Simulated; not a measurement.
Values are calculated unless marked as measured or tabulated.
Task: Isoelectronic series with 3 electrons, all held in the configuration [He] 2s1, which need not be the ground one along the series. Level of theory: Dirac Kohn-Sham, PBE, spin-unpolarised, spherical densities, finite nucleus; Fermi nuclear charge, rms radius of each element as measured or else 0.836 A^(1/3) + 0.57 fm (a radial shooting solver on a logarithmic mesh with Libxc functionals). Total energies (hartree) and mean radii <r> (bohr) (* marks an orbital that is empty in some or all of the ions):

ion,E (hartree),2p1/2*,2s1/2,1s1/2
Re72+,-6815.4203,0.05895,0.07209,0.01796
Os73+,-7018.1425,0.05789,0.07086,0.01766
Ir74+,-7224.8178,0.05685,0.06966,0.01736
Pt75+,-7435.4387,0.05584,0.06849,0.01708
Au76+,-7650.1208,0.05485,0.06734,0.01680
Hg77+,-7868.9029,0.05388,0.06621,0.01652
Tl78+,-8091.9032,0.05292,0.06511,0.01625
Pb79+,-8319.1612,0.05199,0.06403,0.01599
Bi80+,-8550.7873,0.05107,0.06297,0.01573
Po81+,-8786.8206,0.05018,0.06194,0.01547
At82+,-9027.5170,0.04930,0.06092,0.01522
Rn83+,-9272.4697,0.04843,0.05993,0.01498
Fr84+,-9522.4622,0.04758,0.05895,0.01474
Ra85+,-9777.2342,0.04675,0.05799,0.01450
Ac86+,-10037.1728,0.04593,0.05705,0.01427
Pa88+,-10571.9807,0.04433,0.05521,0.01382
U89+,-10846.7101,0.04355,0.05432,0.01360
Np90+,-11127.9267,0.04278,0.05344,0.01338

Estimate the row of Th87+.

Result: E (hartree) -10301.6628; 2p1/2* 0.04512; 2s1/2 0.05612; 1s1/2 0.01405.

Run times: 19 timed runs behind this needed 0.05 s of wall time each, on one thread (processor not recorded).
